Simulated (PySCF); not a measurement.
CH5MgNS. Atoms are numbered in the order given.

```xyz
9

Mg    -0.4363     0.3552     0.8377
N     -1.5763     1.4212     1.9002
H     -1.3510     2.3212     2.3168
H     -2.5265     1.1964     2.1849
S      0.9488    -0.9351    -0.4604
C      0.5725    -0.3432    -2.1543
H     -0.4775    -0.5187    -2.4309
H      1.2044    -0.9120    -2.8509
H      0.8057     0.7241    -2.2821
```
Charge 0, spin multiplicity 1.

Geometry optimised at ωB97X-D3(BJ)/def2-SVP. One conformer was computed; it need not be the lowest.

Calculation: ωB97X/def2-TZVPD run with PySCF.

Mulliken values depend strongly on the basis, most of all with diffuse functions as here. ESP charges are fitted to the potential on shells at 1.4 to 2.0 van der Waals radii. Atomic charges (e):

```tsv
atom	Mulliken	ESP fit	meta-Löwdin	IAO
Mg1	0.59	1.18	1.43	1.54
N2	-0.46	-1.54	-1.11	-1.29
H3	0.11	0.44	0.19	0.24
H4	0.11	0.44	0.19	0.24
S5	-0.44	-0.61	-0.68	-0.70
C6	-0.63	-0.28	-0.38	-0.49
H7	0.25	0.09	0.11	0.14
H8	0.22	0.19	0.13	0.16
H9	0.25	0.09	0.11	0.14
```
